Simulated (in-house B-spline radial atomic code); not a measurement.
Radial electron density of Th, [Rn] 6d2 7s2. Method: Dirac-Hartree-Fock, average of configuration, Fermi nucleus of rms radius 5.7848 fm. Calculated with a B-spline radial code for spherical atoms.

Columns: r (bohr), 4πr²n(r) (electrons per bohr), bar.

```
0.000357     4.68 #
0.000452    6.645 ##
0.000573    9.377 ##
0.000726    13.11 ###
 0.00092    18.18 #####
 0.00117    25.05 ######
 0.00148    33.84 #########
 0.00187    44.95 ###########
 0.00237    58.79 ###############
   0.003    74.94 ###################
  0.0038    92.75 ########################
 0.00482    110.7 ############################
 0.00611      126 ################################
 0.00774    135.7 ###################################
 0.00981    137.7 ###################################
  0.0124    132.1 ##################################
  0.0157    123.9 ################################
  0.0199    121.5 ###############################
  0.0253      133 ##################################
   0.032    155.1 ########################################
  0.0406    172.3 ############################################
  0.0514    167.1 ###########################################
  0.0651    146.3 #####################################
  0.0825    140.6 ####################################
   0.105    160.4 #########################################
   0.133    163.6 ##########################################
   0.168    127.4 #################################
   0.213    100.8 ##########################
    0.27    114.6 #############################
   0.342    112.7 #############################
   0.433     73.1 ###################
   0.548    43.37 ###########
   0.695    35.88 #########
    0.88    26.92 #######
    1.12    15.43 ####
    1.41    9.923 ###
    1.79    6.951 ##
    2.27    4.066 #
    2.87    2.164 #
    3.64     1.27 
    4.62   0.7197 
    5.85   0.3091 
    7.41  0.08663 
    9.39  0.01405 
    11.9 0.001145 
    15.1 3.823e-05
```

On this grid the curve has 4 maxima, near 0.00981, 0.0406, 0.133, 0.27 bohr.

The 7s1/2 radial function P(r) = rR(r), positive near the nucleus, with its small component Q(r) (sign convention: Q ≈ (P' + κP/r)/2c):

```
r (bohr)          P           Q
0.000222   0.006596   -0.002158
0.000357   0.009416   -0.003335
0.000573    0.01322   -0.004884
 0.00092    0.01824   -0.006939
 0.00148    0.02454   -0.009619
 0.00237    0.03155    -0.01289
  0.0038    0.03772    -0.01651
 0.00611    0.03922    -0.01966
 0.00981    0.02939     -0.0205
  0.0157   0.001642    -0.01647
  0.0253   -0.04012   -0.005761
  0.0406   -0.05879    0.007443
  0.0651  -0.001432     0.01118
   0.105    0.08269  -0.0008338
   0.168  0.0005663   -0.008041
    0.27    -0.1169    0.002673
   0.433    0.09137    0.003871
   0.695     0.1032   -0.003798
    1.12    -0.2492  -0.0004225
    1.79   -0.03961     0.00238
    2.87     0.4716   0.0002744
    4.62     0.4909  -0.0007844
    7.41     0.1882  -0.0003807
    11.9    0.02244  -4.877e-05
```

Run time: a run of the calculation behind this took 2 s on one thread (processor not recorded).
